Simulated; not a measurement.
Ionisation ladder of americium, from Am LXVII to Am LXXXVIII. Each ion is in the ground configuration listed by NIST, and IE = E(next ion) - E(this ion). Method: Dirac Kohn-Sham, PBE, spin-unpolarised, spherical densities, point nucleus; open shells are shared between the two j in proportion to 2j + 1; computed with a radial shooting solver on a logarithmic mesh with Libxc functionals.

| species | configuration | E (hartree) | IE, Delta-SCF (eV) | -e(HOMO) (eV) | HOMO | <r> HOMO (bohr) | IE, NIST (eV) | kind | error (eV) |
|---|---|---|---|---|---|---|---|---|---|
| Am LXVII | [Ar] 3d10 4s1 | -26578.2002 | 5072.1 | 5029.6 | 4s1/2 | 0.270 | 5050 | theory | +22.1 |
| Am LXVIII | [Ar] 3d10 | -26391.8034 | 8140.6 | 7960.8 | 3d5/2 | 0.130 | 8040 | theory | +100.6 |
| Am LXIX | [Ar] 3d9 | -26092.6430 | 8321.3 | 8139.4 | 3d5/2 | 0.130 | 8210 | theory | +111.3 |
| Am LXX | [Ar] 3d8 | -25786.8409 | 8503.5 | 8319.6 | 3d5/2 | 0.129 | 8390 | theory | +113.5 |
| Am LXXI | [Ar] 3d7 | -25474.3433 | 8687.1 | 8501.2 | 3d5/2 | 0.128 | 8590 | theory | +97.1 |
| Am LXXII | [Ar] 3d6 | -25155.0970 | 8872.2 | 8684.2 | 3d5/2 | 0.127 | 8770 | theory | +102.2 |
| Am LXXIII | [Ar] 3d5 | -24829.0497 | 9058.7 | 8868.6 | 3d5/2 | 0.127 | 8950 | theory | +108.7 |
| Am LXXIV | [Ar] 3d4 | -24496.1501 | 9246.5 | 9054.3 | 3d5/2 | 0.126 | 9380 | theory | -133.5 |
| Am LXXV | [Ar] 3d3 | -24156.3481 | 9435.6 | 9241.4 | 3d5/2 | 0.125 | 9560 | theory | -124.4 |
| Am LXXVI | [Ar] 3d2 | -23809.5952 | 9626.0 | 9429.8 | 3d5/2 | 0.124 | 9770 | theory | -144.0 |
| Am LXXVII | [Ar] 3d1 | -23455.8445 | 9817.7 | 9619.4 | 3d5/2 | 0.124 | 9960 | theory | -142.3 |
| Am LXXVIII | [Ar] | -23095.0512 | 10919.0 | 10425.9 | 3p3/2 | 0.139 | 10490 | theory | +429.0 |
| Am LXXIX | [Ne] 3s2 3p5 | -22693.7840 | 11093.3 | 10596.5 | 3p3/2 | 0.139 | 10650 | theory | +443.3 |
| Am LXXX | [Ne] 3s2 3p4 | -22286.1113 | 11268.0 | 10767.4 | 3p3/2 | 0.138 | 10830 | theory | +438.0 |
| Am LXXXI | [Ne] 3s2 3p3 | -21872.0188 | 11442.9 | 10938.6 | 3p3/2 | 0.138 | 11000 | theory | +442.9 |
| Am LXXXII | [Ne] 3s2 3p2 | -21451.4988 | 11617.8 | 11109.9 | 3p3/2 | 0.137 | 12400 | theory | -782.2 |
| Am LXXXIII | [Ne] 3s2 3p1 | -21024.5529 | 11792.2 | 11280.9 | 3p3/2 | 0.137 | 12600 | theory | -807.8 |
| Am LXXXIV | [Ne] 3s2 | -20591.1964 | 13068.3 | 12981.7 | 3s1/2 | 0.130 | 13000 | theory | +68.3 |
| Am LXXXV | [Ne] 3s1 | -20110.9438 | 13242.0 | 13154.9 | 3s1/2 | 0.130 | 13190 | theory | +52.0 |
| Am LXXXVI | [Ne] | -19624.3098 | 28739 | 26951 | 2p3/2 | 0.0529 | 27110 | theory | +1629.1 |
| Am LXXXVII | [He] 2s2 2p5 | -18568.1668 | 29217 | 27411 | 2p3/2 | 0.0526 | 27550 | theory | +1667.3 |
| Am LXXXVIII | [He] 2s2 2p4 | -17494.4510 | 29697 | 27873 | 2p3/2 | 0.0524 | 28040 | theory | +1657.3 |

Reference values: NIST Atomic Spectra Database (exp. = measured, semi-emp. = semi-empirical, theory = theoretical value adopted there). The ionisation energy per charge of the ion left behind rises most, in proportion, at Am LXXXVI ([Ne]), from 155.79 to 334.18 eV. Spin polarisation and multiplet splitting are left out, so open shells lie too high by an amount that depends on their filling. Sharing an open shell by 2j + 1 raises it above the true ground level by a part of the spin-orbit splitting, which enters the differences from NIST.

Beside tabulated values, note that spin-unpolarised runs miss the spin-polarisation part of the exchange energy of open shells.

Timing: 23 timed runs behind this needed 0.04 to 0.09 s of wall time each (median 0.06 s), on one thread (processor not recorded).
